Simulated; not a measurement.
The numbers below are computed, except where a source is named.
Species: the francium ion Fr9+. Configuration: [Xe] 4f14 5d10. Level of theory: non-relativistic Kohn-Sham, TPSS, spin-polarised, spherical densities, point nucleus; meta-GGA in the generalised Kohn-Sham scheme; relativity is left out, which matters for an element this heavy (a radial shooting solver on a logarithmic mesh with Libxc functionals).

Normalised radial functions P(r) = r R(r), r in bohr:

| r | 4f | 5s | 5d |
|---|---|---|---|
| 0.002272 | 0.0000 | 0.1178 | 0.0001 |
| 0.002603 | 0.0000 | 0.1309 | 0.0001 |
| 0.002982 | 0.0000 | 0.1447 | 0.0002 |
| 0.003417 | 0.0000 | 0.1591 | 0.0003 |
| 0.003914 | 0.0000 | 0.1738 | 0.0004 |
| 0.004485 | 0.0000 | 0.1882 | 0.0006 |
| 0.005138 | 0.0000 | 0.2020 | 0.0010 |
| 0.005886 | 0.0000 | 0.2143 | 0.0014 |
| 0.006744 | 0.0000 | 0.2242 | 0.0021 |
| 0.007788 | 0.0001 | 0.2308 | 0.0031 |
| 0.008923 | 0.0001 | 0.2319 | 0.0045 |
| 0.01022 | 0.0002 | 0.2264 | 0.0065 |
| 0.01171 | 0.0004 | 0.2127 | 0.0094 |
| 0.01342 | 0.0007 | 0.1890 | 0.0135 |
| 0.01537 | 0.0011 | 0.1539 | 0.0192 |
| 0.01761 | 0.0018 | 0.1064 | 0.0270 |
| 0.02018 | 0.0029 | 0.0461 | 0.0378 |
| 0.02312 | 0.0048 | -0.0256 | 0.0522 |
| 0.02649 | 0.0077 | -0.1060 | 0.0714 |
| 0.03035 | 0.0123 | -0.1897 | 0.0962 |
| 0.03477 | 0.0194 | -0.2690 | 0.1277 |
| 0.03983 | 0.0302 | -0.3335 | 0.1662 |
| 0.046 | 0.0477 | -0.3722 | 0.2147 |
| 0.0527 | 0.0724 | -0.3678 | 0.2665 |
| 0.06038 | 0.1080 | -0.3134 | 0.3209 |
| 0.06917 | 0.1583 | -0.2047 | 0.3730 |
| 0.07925 | 0.2275 | -0.0472 | 0.4151 |
| 0.0908 | 0.3199 | 0.1413 | 0.4374 |
| 0.104 | 0.4389 | 0.3293 | 0.4283 |
| 0.1192 | 0.5863 | 0.4752 | 0.3770 |
| 0.1365 | 0.7603 | 0.5345 | 0.2760 |
| 0.1564 | 0.9547 | 0.4734 | 0.1251 |
| 0.1792 | 1.1578 | 0.2825 | -0.0654 |
| 0.2053 | 1.3526 | -0.0118 | -0.2729 |
| 0.2352 | 1.5182 | -0.3454 | -0.4633 |
| 0.2717 | 1.6368 | -0.6404 | -0.6015 |
| 0.3113 | 1.6754 | -0.7675 | -0.6325 |
| 0.3566 | 1.6323 | -0.6854 | -0.5428 |
| 0.4086 | 1.5089 | -0.3898 | -0.3314 |
| 0.4681 | 1.3198 | 0.0608 | -0.0234 |
| 0.5363 | 1.0889 | 0.5622 | 0.3347 |
| 0.6144 | 0.8437 | 0.9969 | 0.6841 |
| 0.7039 | 0.6108 | 1.2698 | 0.9662 |
| 0.8064 | 0.4103 | 1.3365 | 1.1350 |
| 0.9239 | 0.2538 | 1.2137 | 1.1698 |
| 1.059 | 0.1435 | 0.9683 | 1.0831 |
| 1.213 | 0.0733 | 0.6827 | 0.9103 |
| 1.401 | 0.0317 | 0.4096 | 0.6798 |
| 1.605 | 0.0125 | 0.2191 | 0.4629 |
| 1.838 | 0.0042 | 0.1012 | 0.2825 |
| 2.106 | 0.0012 | 0.0397 | 0.1526 |
| 2.413 | 0.0003 | 0.0129 | 0.0715 |
| 2.765 | 0.0001 | 0.0034 | 0.0284 |
| 3.167 | 0.0000 | 0.0007 | 0.0094 |

4f: eigenvalue -386.27 eV, 0 radial nodes, <r> = 0.389 bohr, 90 % of the charge inside 0.606 bohr. 5s: eigenvalue -289.14 eV, 4 radial nodes at r = 0.0221, 0.0821, 0.204, 0.460 bohr, <r> = 0.836 bohr, 90 % of the charge inside 1.18 bohr. 5d: eigenvalue -173.73 eV, 2 radial nodes at r = 0.171, 0.472 bohr, <r> = 0.991 bohr, 90 % of the charge inside 1.44 bohr.

Timing: the calculation behind this took 0.19 s of wall time on one thread (processor not recorded).
